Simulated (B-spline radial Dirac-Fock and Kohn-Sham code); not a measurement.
**Magnetic form factor of the 5f shell of No³⁺**

System: nobelium as No³⁺, configuration [Rn] 5f12 7s1 (not the ground configuration).

Input file task.json (cfg lists n, l and occupation; rrms is the nuclear radius in fm):

```json
{"items": [{
  "Z": 102,
  "q": 3,
  "cfg": [[1, 0, 2], [2, 0, 2], [2, 1, 6], [3, 0, 2], [3, 1, 6], [3, 2, 10], [4, 0, 2], [4, 1, 6], [4, 2, 10], [4, 3, 14], [5, 0, 2], [5, 1, 6], [5, 2, 10], [5, 3, 12], [6, 0, 2], [6, 1, 6], [7, 0, 1]],
  "A": 259,
  "rrms": 5.8989,
  "do": ["scatter"],
  "s": [0.0, 0.05, 0.06, 0.07, 0.09, 0.12, 0.15, 0.19, 0.24, 0.3, 0.37, 0.47, 0.59, 0.74, 0.93, 1.17, 1.48, 1.86, 2.33, 2.93, 3.69, 4.64, 5.84],
  "pz": [0, 0.1, 0.2, 0.3, 0.4, 0.5, 0.6, 0.8, 1.0, 1.2, 1.4, 1.6, 1.8, 2.0, 2.5, 3.0, 4.0, 5.0, 7.0, 10.0, 15.0, 20.0, 30.0, 40.0, 60.0, 100.0],
  "hv_scatter": [1000, 5000, 10000, 20000, 30000, 50000, 100000, 200000]
}]}
```

Run with: `python xray_run.py task.json out`

Model: Dirac-Fock densities. Program: a radial B-spline solver. ⟨j_K⟩ is the integral of the 5f radial density with the spherical Bessel function j_K(4πsr), s = sin θ/λ.

```
s (Å⁻¹)     ⟨j0⟩     ⟨j2⟩    ⟨j4⟩    ⟨j6⟩
      0   1.0000   0.0000  0.0000  0.0000
   0.05   0.9796   0.0081  0.0000  0.0000
   0.06   0.9708   0.0116  0.0001  0.0000
   0.07   0.9605   0.0156  0.0001  0.0000
   0.09   0.9357   0.0253  0.0003  0.0000
   0.12   0.8889   0.0432  0.0009  0.0000
   0.15   0.8324   0.0641  0.0021  0.0001
   0.19   0.7463   0.0946  0.0049  0.0002
   0.24   0.6289   0.1327  0.0108  0.0007
    0.3   0.4869   0.1725  0.0216  0.0020
   0.37   0.3357   0.2045  0.0383  0.0051
   0.47   0.1669   0.2193  0.0651  0.0129
   0.59   0.0438   0.1979  0.0928  0.0266
   0.74  -0.0168   0.1416  0.1104  0.0455
   0.93  -0.0168   0.0693  0.1051  0.0635
   1.17   0.0121   0.0137  0.0738  0.0694
   1.48   0.0296  -0.0047  0.0313  0.0556
```

Radial moments of the shell: ⟨r²⟩ = 1.118, ⟨r⁴⟩ = 2.347, ⟨r⁶⟩ = 8.725 in powers of bohr.

Values without a named source are computed, but for edge energies of neutral atoms, which are taken from tables.
